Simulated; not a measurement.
The numbers below are computed, except where a source is named.
All-electron atom: Lv I in [Rn] 5f14 6d10 7s2 7p2 7d2 (a chosen configuration; the ground configuration is not known).

Level of theory: scalar-relativistic Kohn-Sham, TASK exchange with Perdew-Wang LDA correlation, spin-polarised, spherical densities, finite nucleus; open shells are filled with parallel spins first (spin-orbit coupling, left out, can overturn this in heavy ions); meta-GGA in the generalised Kohn-Sham scheme; Fermi nuclear charge, rms radius 6.12 fm (estimated from 0.836 A^(1/3) + 0.57 fm) (a radial shooting solver on a logarithmic mesh with Libxc functionals).

Energy parts (eV):
| part | energy |
|---|---|
| total | -1405485.75 |
| kinetic | 1925052.12 |
| electron-nucleus | -3802830.22 |
| Hartree | 491992.59 |
| exchange-correlation | -19700.25 |

Orbitals (lengths in bohr, moments of r in powers of bohr; r(max) is where P^2 peaks):
orbital,occ.,eigenvalue (eV),<r^2>,<r>,r(max),<1/r>
1s up,1,-212258.8,0.0001233,0.009132,0.004747,206.4
1s down,1,-212258.8,0.0001233,0.009132,0.004747,206.4
2s up,1,-44083.65,0.001785,0.03842,0.03186,48.69
2s down,1,-44083.64,0.001785,0.03842,0.03186,48.69
2p up,3,-32203.37,0.001945,0.03967,0.03032,32.96
2p down,3,-32203.35,0.001945,0.03967,0.03032,32.96
3s up,1,-11958.42,0.01172,0.1009,0.09304,17.14
3s down,1,-11958.40,0.01172,0.1009,0.09304,17.14
3p up,3,-8801.226,0.01457,0.1119,0.1030,12.93
3p down,3,-8801.209,0.01457,0.1119,0.1030,12.93
3d up,5,-7025.070,0.01256,0.1037,0.08574,11.53
3d down,5,-7025.055,0.01256,0.1037,0.08574,11.53
4s up,1,-3504.432,0.05230,0.2151,0.2067,7.461
4s down,1,-3504.410,0.05230,0.2151,0.2067,7.461
4p up,3,-2482.168,0.06805,0.2447,0.2348,5.909
4p down,3,-2482.143,0.06805,0.2447,0.2348,5.909
4d up,5,-1805.597,0.07360,0.2531,0.2379,5.259
4d down,5,-1805.570,0.07360,0.2531,0.2379,5.259
4f up,7,-1196.121,0.06590,0.2393,0.1998,4.881
4f down,7,-1196.095,0.06590,0.2393,0.1998,4.881
5s up,1,-959.4878,0.1997,0.4225,0.4106,3.543
5s down,1,-959.4292,0.1997,0.4225,0.4106,3.543
5p up,3,-615.6446,0.2735,0.4937,0.4756,2.842
5p down,3,-615.5918,0.2735,0.4937,0.4756,2.842
5d up,5,-364.3433,0.3472,0.5538,0.5216,2.435
5d down,5,-364.2804,0.3471,0.5538,0.5216,2.435
5f up,7,-135.7671,0.4743,0.6405,0.5657,2.021
5f down,7,-135.6827,0.4742,0.6404,0.5657,2.022
6s up,1,-204.2460,0.7930,0.8436,0.8010,1.653
6s down,1,-204.1079,0.7934,0.8438,0.8010,1.652
6p up,3,-105.4482,1.242,1.054,0.9749,1.265
6p down,3,-105.3782,1.242,1.054,0.9753,1.264
6d up,5,-34.8291,2.245,1.403,1.212,0.9284
6d down,5,-34.4837,2.162,1.381,1.211,0.9396
7s up,1,-30.2075,4.224,1.940,1.733,0.6719
7s down,1,-28.6715,3.854,1.859,1.703,0.7032
7p up,2,-11.2694,8.818,2.786,2.387,0.4562
7d up,2,-1.0086,40.77,5.921,4.913,0.2113

The highest occupied level is 7d up at -1.009 eV. The density falls to 0.001 e/bohr^3 at r = 5.58 bohr.

Empty levels of this run are not shown, since the potential may be unsettled where no density lies.

Timing: the run behind this took 0.38 s (wall time) on one thread (processor not recorded).
